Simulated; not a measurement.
A set of 12 reactions (redistribution), with CCSD(T)/CBS values in kJ/mol:

| reaction | ΔE |
| --- | --- |
| `CC[Te][SiH3]` + `C[SiH](C)I` → `C[SiH]([SiH3])I` + `CC[Te]C` | 94.1 |
| `C[Si](F)(S)Cl` + `BCBC` → `B[Si](C)(F)Cl` + `CBCS` | 143.6 |
| `F[Si@H]1N[C@@H]1[SiH3]` + `CC([SiH3])BCl` → `[SiH3]C([SiH3])BCl` + `C[C@@H]1N[Si@@H]1F` | -30.8 |
| `N[Si]Cl` + `[F][SbH][SiH3]` → `F[Si]Cl` + `[NH2][SbH][SiH3]` | -9.0 |
| `[Cl][GeH2][I]` + `[CH3][InH][O][SiH3]` → `[CH3][GeH]([Cl])[I]` + `[SiH3][O][InH2]` | -16.7 |
| `[OH][GeH]([SiH3])[SH]` + `FCO[SiH2]Br` → `[OH][GeH]([SH])[CH2]F` + `[SiH3]O[SiH2]Br` | -112.3 |
| `CBCC(O)=S` + `BS[SiH3]` → `CBS[SiH3]` + `BCC(O)=S` | 6.4 |
| `[NH2][W]([NH2])(=[O])=[S]` + `NB(O)O[SiH3]` → `[NH2][W](=[O])([OH])=[S]` + `NB(N)O[SiH3]` | 8.3 |
| `[SiH3][GeH2][SiH2][GeH2][SiH2][GeH3]` + `OC[SiH2][SiH3]` → `O[CH2][GeH2][SiH3]` + `[SiH3][SiH2][SiH2][GeH2][SiH2][GeH3]` | 22.0 |
| `[SiH3][O][GeH]` + `F[SiH2]C[SiH2]Cl` → `[SiH3][O][Ge][Cl]` + `F[SiH2]C[SiH3]` | -57.0 |
| `N[SiH](O)Br` + `C=C(F)[SiH2][O][AlH2]` → `O[SiH](Br)[O][AlH2]` + `C=C(F)[SiH2]N` | 13.9 |
| `[NH2][Al]([OH])[Br]` + `FBF` → `[OH][Al]([F])[Br]` + `NBF` | -63.5 |

Isolated molecules relaxed with PBE0-D4/def2-TZVP; ΔE leaves out vibrations. CBS: MP2 limit from def2 TZ/QZ plus the TZ coupled-cluster correction, frozen cores. This one scheme is used for every species. Functionals use def2-TZVPP. B3LYP here is the variant with VWN-RPA as its local correlation; programs differ in this. def2 core potentials past Kr. For Br, Ge, I, In, Sb, Te, W outer-core shells are correlated without core-valence functions, which leaves a few kJ/mol of doubt a bond. Scalar relativity is left out up to krypton. One conformer a species, not always the lowest. Close contacts that the SMILES don't draw, and that count in the energies: S···B 2.15 Å in `CBCS`; Al···F 2.08 Å in `C=C(F)[SiH2][O][AlH2]`.

Give the mean, mean absolute and largest difference (level minus CCSD(T)/CBS, kJ/mol) for: PBE0-D4, B3LYP-D4, ωB97X-V, ωB97M-V, PBE, r2SCAN, B3LYP, MP2/def2-TZVPP, SCS-MP2/def2-TZVPP, CCSD/def2-TZVPP, MP2/def2-QZVPP, SCS-MP2/def2-QZVPP, HF/CBS(def2), CCSD/CBS(def2). (Best estimate.)

The calculation gave: 
```json
{"level": "PBE0-D4", "mean": "0.2", "mean absolute": "3.7", "largest": "19.0"}
{"level": "B3LYP-D4", "mean": "-0.5", "mean absolute": "3.2", "largest": "-7.9"}
{"level": "ωB97X-V", "mean": "0.6", "mean absolute": "2.2", "largest": "7.9"}
{"level": "ωB97M-V", "mean": "1.3", "mean absolute": "2.5", "largest": "6.4"}
{"level": "PBE", "mean": "-0.5", "mean absolute": "6.9", "largest": "26.5"}
{"level": "r2SCAN", "mean": "1.0", "mean absolute": "3.2", "largest": "10.5"}
{"level": "B3LYP", "mean": "-0.4", "mean absolute": "3.8", "largest": "-10.7"}
{"level": "MP2/def2-TZVPP", "mean": "-0.7", "mean absolute": "3.0", "largest": "-10.2"}
{"level": "SCS-MP2/def2-TZVPP", "mean": "-0.9", "mean absolute": "2.4", "largest": "-8.0"}
{"level": "CCSD/def2-TZVPP", "mean": "-0.3", "mean absolute": "2.0", "largest": "-6.1"}
{"level": "MP2/def2-QZVPP", "mean": "-0.3", "mean absolute": "2.8", "largest": "-8.6"}
{"level": "SCS-MP2/def2-QZVPP", "mean": "-0.5", "mean absolute": "2.2", "largest": "-10.2"}
{"level": "HF/CBS(def2)", "mean": "1.3", "mean absolute": "7.3", "largest": "22.3"}
{"level": "CCSD/CBS(def2)", "mean": "0.3", "mean absolute": "1.4", "largest": "4.3"}
```

The largest T1 diagnostic in the set is 0.022, for `[NH2][W](=[O])([OH])=[S]` (customary mark 0.02).

CCSD(T)/CBS is a level of theory with its own doubt, and the functionals carry their triple-zeta basis error, so these figures describe this set and don't rank the functionals.

Wall times of runs on species here (3 to 20 atoms): PBE0-D4/def2-TZVPP single point (48 runs), 0.45 to 8 s each on 2 to 6 threads, plus one NVIDIA H100 GPU for 2 of the runs; wB97X-V/def2-TZVPP single point (48 runs), 1.1 to 20 s each on 2 to 6 threads, plus one NVIDIA H100 GPU for 2 of the runs; wB97M-V/def2-TZVPP single point (48 runs), 1.6 to 29 s each on 2 to 6 threads, plus one NVIDIA H100 GPU for 2 of the runs; MP2/def2-QZVPP single point (42 runs), 2.6 to 58 s each on 2 to 6 threads, plus one NVIDIA H100 GPU for 4 of the runs; PBE0-D4/def2-TZVP relaxation (48 runs), 3 s to 5.1 min each on 2 to 6 threads, plus one NVIDIA H100 GPU for 4 of the runs; CCSD(T)/def2-TZVPP single point (48 runs), 2 s to 16 min each on 2 to 6 threads, plus one NVIDIA H100 GPU for 6 of the runs. They ran on various AMD EPYC, Arm Neoverse and Intel Xeon processors (where recorded). Some hosts and some GPUs were shared, and the program was a development build.
